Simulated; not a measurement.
Trial structure: PdS, multiplicity 1.

```xyz
2

Pd     0.0050     0.0066    -1.1041
S     -0.0050    -0.0066     1.1041
```
Charge 0, spin multiplicity 1.

Level of theory: PBE0/def2-TZVP with def2 ECPs, unrestricted.

After 4 energy evaluations the energy has fallen by 9.51 kJ/mol and the intended bonds are there. The end point (C∞v): minimum.

Final geometry:
Distances (Å): Pd1–S2 2.094.

At this level the state lies 24.90 kJ/mol above the end found at multiplicity 3. With <S²> = 1.01, this M_S = 0 solution mixes singlet and triplet and is not a pure singlet. Spin–orbit coupling is left out, which matters for heavy atoms. Bonds are judged by distance (1.2 times the sum of covalent radii, 1.32 for bridging hydrogen, 1.5 where pieces are held stiffly; atoms across a flat four-ring of two O, N, S or halogen bridges, and doubly bridged s-block atoms, are not joined).
